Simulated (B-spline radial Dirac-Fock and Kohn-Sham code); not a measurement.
**Dipole and non-dipole photoemission parameters of Es⁴⁺ 4p3/2**

System: the Es⁴⁺ ion, configuration [Rn] 5f9; threshold 1368.4 eV (orbital energy of the model). The computed values come from a radial finite-basis atomic code: Dirac-Hartree-Slater photoionisation with a Latter tail; cross sections with all multipoles, angular parameters from the dipole term and its interference with E2.

Input of the calculation (task.json; shells as n, l, electrons):

```json
{"items": [{
  "Z": 99,
  "q": 4,
  "cfg": [[1, 0, 2], [2, 0, 2], [2, 1, 6], [3, 0, 2], [3, 1, 6], [3, 2, 10], [4, 0, 2], [4, 1, 6], [4, 2, 10], [4, 3, 14], [5, 0, 2], [5, 1, 6], [5, 2, 10], [5, 3, 9], [6, 0, 2], [6, 1, 6]],
  "A": 252,
  "rrms": 5.8505,
  "do": "xps",
  "hv": [60, 66.3, 73.7, 100, 108.0, 131.0, 135.0, 200, 201.0, 220.0, 460.0, 565.0, 635.0, 657.0, 678.0, 766.0, 800, 960.0, 1340.0, 1370.0, 1820.0, 3450.0, 3680.0, 5414.7, 6000, 8047.8, 9470.0, 9620.0, 11800.0, 15000]
}]}
```

Run with: `python xray2_run.py task.json out`

For linearly polarised light dσ/dΩ = σ/(4π) [1 + β P₂(cos θ) + (δ + γ cos²θ) sin θ cos φ], with θ from the polarisation vector and φ the angle between the beam and the projection of the electron momentum on the plane normal to the polarisation.

```
hν (eV)  σ (kb)      β       γ       δ
   1820    91.7  0.641   0.326   0.102
   3450    35.8  1.380   0.229   0.000
   3680    32.2  1.419   0.186  -0.002
 5414.7    16.0  1.596  -0.023   0.002
   6000    13.2  1.630  -0.050   0.006
 8047.8    7.42  1.705  -0.028   0.018
   9470    5.27  1.733   0.056   0.025
   9620    5.09  1.736   0.067   0.026
  11800       ?      ?       ?       ?
  15000    1.89  1.775   0.565   0.044
```

Problem. Give the values at 11800 eV.

Solution. σ = 3.25 kb, β = 1.760, γ = 0.251, δ = 0.035.
